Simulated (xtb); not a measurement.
CH5N2S (SMILES NC([NH3+])=S), charge +1, singlet, geometry from GFN2-xTB; GFN2-xTB run with xtb.

Starting point, a job that works:

xtb was given this input:
```
$ xtb mol.xyz --gfn 2 --chrg 1 --uhf 0 --json

# file mol.xyz
9

N      1.13272355    -1.07190807    -0.25474547
C      0.11655556    -0.23660274    -0.05111200
N     -1.24763856    -0.93480136    -0.13643960
S      0.10764279     1.34012233     0.26005663
H      1.04219021    -2.05795163    -0.44565705
H      2.06805560    -0.69319618    -0.21595456
H     -1.95790376    -0.20395163     0.03487192
H     -1.35329073    -1.67200907     0.57652211
H     -1.41626422    -1.34826633    -1.06572110
```

It converges to -13.30496 Eh.

Edit:
```diff
-H      2.06805560    -0.69319618    -0.21595456
+H     1.27302336   -1.01510129   -0.24892683
```

Problem. What happens when this is run?

Solution. Atom 6 was placed far too close to atom 1. The run ends without an error, but with the wrong result: 1.75809 Eh against -13.30496 Eh for the correct input (15.06 Eh). Signs: gap 2.33 eV in place of 2.39 eV; gradient norm 107.529 Eh/bohr in place of 0.000 Eh/bohr.

Edit:
```diff
-$ xtb mol.xyz --gfn 2 --chrg 1 --uhf 0 --json
+$ xtb mol.xyz --gfn 3 --chrg 1 --uhf 0 --json
```

Problem. What does the program do after this edit?

Solution. --gfn 3 names no method. The program accepts it and gives the same energy as the correct input, -13.30496 Eh, so here the slip does no harm.

Edit:
```diff
-$ xtb mol.xyz --gfn 2 --chrg 1 --uhf 0 --json
+$ xtb mol.xyz --gfn 2 --chrg 2 --uhf 0 --json
```

Problem. What happens when this is run?

Solution. The charge was typed as 2. The run ends without an error, but with the wrong result: -12.62654 Eh against -13.30496 Eh for the correct input (425.7 kcal/mol). Signs: gap 3.31 eV in place of 2.39 eV; gradient norm 0.097 Eh/bohr in place of 0.000 Eh/bohr.

Edit:
```diff
-$ xtb mol.xyz --gfn 2 --chrg 1 --uhf 0 --json
+$ xtb mol.xyz --gfn 2 --chrg 1 --uhf 1 --json
```

Problem. What does the program do after this edit?

Solution. --uhf was given the multiplicity, not the number of unpaired electrons. The program accepts it and gives the same energy as the correct input, -13.30496 Eh, so here the slip does no harm.
